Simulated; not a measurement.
Gas-phase electronic energies from the program, PBE0-D4/def2-TZVP geometries. CCSD(T)/CBS is the MP2 limit (def2-TZVPP, def2-QZVPP) plus CCSD(T) − MP2 in def2-TZVPP, frozen cores. DFT in def2-TZVPP. For Ga outer-core shells are correlated without core-valence functions, which leaves a few kJ/mol of doubt a bond. Scalar relativity is left out up to krypton. One conformer a species, not always the lowest.

Reaction (substitution at a C–Si bond): `C[SiH2]C(O)(F)F` + `C[NH][GaH2]` → `C[N](C)[GaH2]` + `OC(F)(F)[SiH3]`

| species | PBE0 energy (Eh) |
| --- | --- |
| `C[SiH2]C(O)(F)F` | -643.91808 |
| `C[NH][GaH2]` | -2020.98396 |
| `C[N](C)[GaH2]` | -2060.25278 |
| `OC(F)(F)[SiH3]` | -604.62065 |

Work out ΔE.

ΔE = (-2060.25278) + (-604.62065) − (-643.91808) − (-2020.98396) = 0.02861 Eh = +75.1 kJ/mol. CCSD(T)/CBS gives +73.9 kJ/mol.

Largest T1 diagnostic among the species: 0.015.

Wall times of runs on species here: CCSD(T)/def2-TZVPP single point (4 runs), 46 s to 3.2 min each. They ran on 4 threads of Arm Neoverse V1 or Intel Xeon at 2.6 GHz. Shared hosts; development build.
